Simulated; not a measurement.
Two structures of CH5NOSi, closed shell, reached by relaxing down either side of one saddle point (PBE0-D4/def2-TZVP). Energies are electronic, without zero-point energy. Program: an electronic-structure code. Basis: def2-TZVPP and def2-QZVPP. Cores are frozen in the correlated methods. Extrapolation: Hartree–Fock as exp(−7.88 √X), correlation as X^−2.97. First:

```
9
angstrom
H -0.7933 -0.3039 -2.1926
Si 0.3122 -0.3625 -1.2079
C -0.4672 -0.2774 0.5479
N -0.1122 0.7390 1.3690
O -1.2593 -1.1410 0.8725
H 1.0365 -1.6505 -1.3151
H 1.2573 0.7647 -1.4489
H 0.5437 1.4429 1.0838
H -0.5177 0.7887 2.2913
```

Second:

```json
{"atom": "H1", "x (Å)": "-1.7744", "y (Å)": "-0.2478", "z (Å)": "-0.9317"}
{"atom": "Si2", "x (Å)": "0.9020", "y (Å)": "-0.6722", "z (Å)": "-1.2205"}
{"atom": "C3", "x (Å)": "-0.2557", "y (Å)": "-0.0827", "z (Å)": "0.1468"}
{"atom": "N4", "x (Å)": "0.0815", "y (Å)": "0.1793", "z (Å)": "1.4001"}
{"atom": "O5", "x (Å)": "-1.5781", "y (Å)": "-0.0904", "z (Å)": "-0.0001"}
{"atom": "H6", "x (Å)": "2.0290", "y (Å)": "0.2756", "z (Å)": "-0.8834"}
{"atom": "H7", "x (Å)": "0.1628", "y (Å)": "0.1220", "z (Å)": "-2.2794"}
{"atom": "H8", "x (Å)": "1.0518", "y (Å)": "0.2279", "z (Å)": "1.6514"}
{"atom": "H9", "x (Å)": "-0.6188", "y (Å)": "0.2885", "z (Å)": "2.1167"}
```

Which bonds change from the first to the second?

CH₅NOSi ([NH2][C]([O])[SiH3]) → CH₅NOSi ([NH2][C]([OH])[SiH2]); bonds formed: H1–O5; bonds broken: H1–Si2.

Give the saddle point's structure and its height above each. (An estimate is asked for; the value comes from the calculation.)

Computed: 2.304 eV above the first and 0.830 eV above the second (CCSD(T) at an estimated basis limit (MP2 extrapolated from triple and quadruple zeta, plus CCSD(T) − MP2 in triple zeta)).
H1  (-1.291, -0.869, -1.031)
Si2  (0.409, -0.361, -1.473)
C3  (-0.375, -0.044, 0.289)
N4  (-0.025, 0.500, 1.438)
O5  (-1.539, -0.545, 0.158)
H6  (1.702, -1.088, -1.208)
H7  (0.897, 0.983, -1.942)
H8  (0.889, 0.898, 1.552)
H9  (-0.667, 0.526, 2.217)
(Å)

The T1 diagnostic stays at or below 0.020.

Labels in which every atom is bracketed show which atoms are joined, not bond orders.

For scale, one of the runs: CCSD(T)/def2-TZVPP, 205 basis functions, launched by `dft run in.yaml --threads 4 --pin off --events-out ev --progress --plain --max-ram 9574MiB`. Hardware: 4 CPU threads of an Arm Neoverse V2, shared host. Wall time 46 s; peak host memory 2.7 GiB.
